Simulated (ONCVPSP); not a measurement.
**Configuration tests for Ra (Z = 88) (ONCV)**

```
Element                 : Ra
Generator               : ONCVPSP 4.0.1
Type                    : optimised norm-conserving Vanderbilt (ONCV)
Functional              : LDA (Perdew-Zunger)
Relativity              : scalar-relativistic
Frozen core             : [Xe] 4f14 5d10
Valence charge          : 10
Reference configuration : 6s2 6p6 7s1.5 (charge +0.5)
Partial waves           : 6s+7s: rc 2.85 bohr, ncon 5, nbas 10, qcut 3.6 1/bohr, 2 projectors; 6p: rc 2.85 bohr, ncon 3, nbas 6, qcut 3.7 1/bohr, 2 projectors, debl 2.3 Ha; d scattering state at 0.26 Ha: rc 2.30 bohr, ncon 3, nbas 6, qcut 4.3 1/bohr, 2 projectors, debl 0.8 Ha
Local potential         : polynomial inside 1.90 bohr (lpopt 5, dvloc0 0 Ha)
Core correction         : none
```

In the d channel the program set the typed energies aside and used 0.050, 0.850 Ha.

Energies are relative to the spin-unpolarised reference configuration 6s2 6p6 7s1.5; without spin polarisation the order of configurations can differ from experiment.

| valence configuration | charge | ΔE all-electron (eV) | error AE − PS (meV) |
| --- | --- | --- | --- |
| 6s2 6p6 7s2 | 0 | -2.255 | +0.3 |
| 6s2 6p6 7s1 | +1 | 3.391 | -0.6 |
| 6s2 6p6 7s0 7p1 | +1 | 6.576 | +6.7 |

(1) What are ΔE and the potential's error for 6s2 6p6 7s0?

Levels in the configuration 6s2 6p6 7s0:

```json
{"level": "6s", "all-electron (eV)": "-47.562", "pseudo (eV)": "-47.586"}
{"level": "6p", "all-electron (eV)": "-28.867", "pseudo (eV)": "-28.870"}
```

Note: no bound ghost flagged; GHOST(+) flagged for s at 29.1 eV, p at 86.5 eV.

## Answers

(1) ΔE = 13.747 eV all-electron; the error (AE − PS) is -3.3 meV.

Time and hardware: the ONCVPSP run behind this took 3.5 s on one thread (processor not recorded).
